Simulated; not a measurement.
Question: The lawrencium ion Lr3+, configuration [Rn] 5f12 7p2 (not the ground configuration). Calculated with a radial shooting solver on a logarithmic mesh with Libxc functionals: Dirac Kohn-Sham, PBE, spin-unpolarised, spherical densities, finite nucleus; open shells fill j = l - 1/2 first; Fermi nuclear charge, rms radius 5.95 fm (estimated from 0.836 A^(1/3) + 0.57 fm). Some entries of the table are withheld. Estimate them.

orbital,occ.,eigenvalue (eV),r(max) (bohr),<1/r> (bohr^-1)
1s1/2,2,-153295.6,0.006496,152.6
2s1/2,2,-29983.36,0.04045,39.72
2p1/2,2,-29085.67,0.02771,39.87
2p3/2,4,-22255.82,0.03820,26.01
3s1/2,2,-7863.624,(1),14.21
3p1/2,2,-7439.124,0.1056,14.16
3p3/2,4,-5819.799,0.1261,10.47
3d3/2,4,-5153.271,0.09607,10.38
3d5/2,6,-4849.781,0.1013,9.735
4s1/2,2,-2162.022,0.2550,6.092
4p1/2,2,-1961.342,0.2498,5.992
4p3/2,4,-1515.901,0.2882,4.733
4d3/2,4,-1200.370,0.2745,4.562
4d5/2,6,-1122.752,0.2850,4.334
4f5/2,6,(2),0.2364,4.104
4f7/2,8,(3),0.2408,4.018
5s1/2,2,-539.9703,0.5156,2.782
5p1/2,2,-455.1509,(4),2.673
5p3/2,4,-336.5367,(5),2.187
5d3/2,4,-212.3788,0.6299,1.973
5d5/2,6,-194.8952,0.6529,1.880
6s1/2,2,-110.8001,1.063,1.186
6p1/2,2,-83.7662,1.137,(6)
6p3/2,4,-62.7783,1.334,(7)
5f5/2,6,-55.6431,0.7474,1.426
5f7/2,6,-52.7363,0.7625,1.388
7p1/2,2,(8),(9),0.4232
7p3/2,0,(10),(11),0.3684

Answer: 
(1) 3s1/2 r(max) (bohr): 0.1151
(2) 4f5/2 eigenvalue (eV): -707.0878
(3) 4f7/2 eigenvalue (eV): -685.1454
(4) 5p1/2 r(max) (bohr): 0.5242
(5) 5p3/2 r(max) (bohr): 0.5994
(6) 6p1/2 <1/r> (bohr^-1): 1.074
(7) 6p3/2 <1/r> (bohr^-1): 0.8744
(8) 7p1/2 eigenvalue (eV): -24.1586
(9) 7p1/2 r(max) (bohr): 2.767
(10) 7p3/2 eigenvalue (eV): -20.6447
(11) 7p3/2 r(max) (bohr): 3.189

Run time: the calculation behind this took 0.19 s on one thread (processor not recorded).
